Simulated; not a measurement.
Program: an electronic-structure code. Geometries: PBE0-D4/def2-TZVP. ΔE: electronic, gas phase. CCSD(T)/CBS adds triple-zeta CCSD(T) − MP2 to the extrapolated MP2 energy (def2 sets, frozen cores). This one scheme is used for every species. Functionals use def2-TZVPP. B3LYP here is the variant with VWN-RPA as its local correlation; programs differ in this. Scalar relativity is left out up to krypton. Each species was taken in one conformer, which may not be the lowest.

`CC(C)(C)[O][Zn][F]` + H₂ → `CC(C)[O][Zn][F]` + CH₄  (hydrogenolysis of a C–C bond)

`CC(C)(C)[O][Zn][F]`:

```xyz
16

C    -0.334    1.742   -0.060
C    -0.065    0.243   -0.052
C    -0.844   -0.427    1.072
C     1.426   -0.024    0.108
O    -0.512   -0.239   -1.307
Zn   -0.401   -1.942   -1.751
F    -0.347   -3.591   -2.308
H     0.207    2.214   -0.882
H    -0.018    2.205    0.878
H    -1.400    1.929   -0.200
H    -0.563   -0.033    2.051
H    -0.650   -1.507    1.084
H    -1.916   -0.273    0.931
H     1.979    0.418   -0.724
H     1.624   -1.103    0.118
H     1.814    0.388    1.042
```

H₂:

```xyz
2

H     0.014   -0.360    0.099
H    -0.014    0.360   -0.099
```

`CC(C)[O][Zn][F]`:

```xyz
13

C     0.952    0.289   -1.024
C     0.127    0.712    0.176
C     0.361   -0.197    1.368
O    -1.241    0.795   -0.145
Zn   -2.164   -0.617   -0.661
F    -3.190   -1.924   -1.181
H     0.701   -0.740   -1.315
H     2.023    0.316   -0.808
H     0.753    0.944   -1.874
H     0.425    1.732    0.457
H     1.408   -0.190    1.682
H    -0.257    0.114    2.212
H     0.101   -1.233    1.113
```

CH₄:

Cartesian coordinates in Å:
```
C 0.000 0.000 0.000
H 1.051 0.273 0.090
H -0.185 -0.409 -0.993
H -0.619 0.884 0.150
H -0.247 -0.748 0.753
```

```json
{"level": "PBE-D4", "ΔE (kJ/mol)": "-55.7"}
{"level": "r2SCAN-D4", "ΔE (kJ/mol)": "-54.7"}
{"level": "B3LYP-D4", "ΔE (kJ/mol)": "-59.3"}
{"level": "ωB97X-V", "ΔE (kJ/mol)": "-54.5"}
{"level": "r2SCAN", "ΔE (kJ/mol)": "-57.0"}
{"level": "MP2/def2-TZVPP", "ΔE (kJ/mol)": "-46.8"}
{"level": "MP2/def2-QZVPP", "ΔE (kJ/mol)": "-46.3"}
{"level": "MP2/CBS(def2)", "ΔE (kJ/mol)": "-45.8"}
```

**Question.** What does CCSD(T)/CBS give? (Estimate.)

**Answer.** Computed: -50.8 kJ/mol. The listed levels differ from it by -4.9, -3.9, -8.5, -3.7, -6.2, 4.0, 4.5, 5.0 kJ/mol.

Largest T1 diagnostic among the species: 0.016.

The D4 term adds +12.5 kJ/mol with B3LYP and +7.0 kJ/mol with PBE0; it sums over pairs of atoms, weighted by their polarisabilities, and B3LYP, whose exchange is more repulsive, gets the larger term. In def2-TZVPP, CCSD(T) changes the Hartree–Fock value by +27.0 kJ/mol (the triples alone add +5.1 kJ/mol) and MP2 by +31.9 kJ/mol.

Wall times of runs on species here (2 to 16 atoms): CCSD(T)/def2-TZVPP single point (2 runs), 0.1 to 0.55 s each on 2 threads; PBE0-D4/def2-TZVPP single point (4 runs), 0.05 to 11 s each on 2 threads, plus one NVIDIA H100 GPU for 2 of the runs; CCSD(T)/def2-QZVPP single point (2 runs), 0.15 to 4.8 s each on 2 threads; B3LYP-D4/def2-TZVPP single point (4 runs), 0.1 to 9 s each on 2 threads, plus one NVIDIA H100 GPU for 2 of the runs; r2SCAN-D4/def2-TZVPP single point (4 runs), 0.2 to 9 s each on 2 threads, plus one NVIDIA H100 GPU for 2 of the runs; PBE0-D4/def2-TZVP relaxation (4 runs), 0.15 to 50 s each on 2 threads, plus one NVIDIA H100 GPU for 2 of the runs. The processor was AMD EPYC 7R13 (where recorded). Some hosts and some GPUs were shared, so the times are rough. The program was a development build.
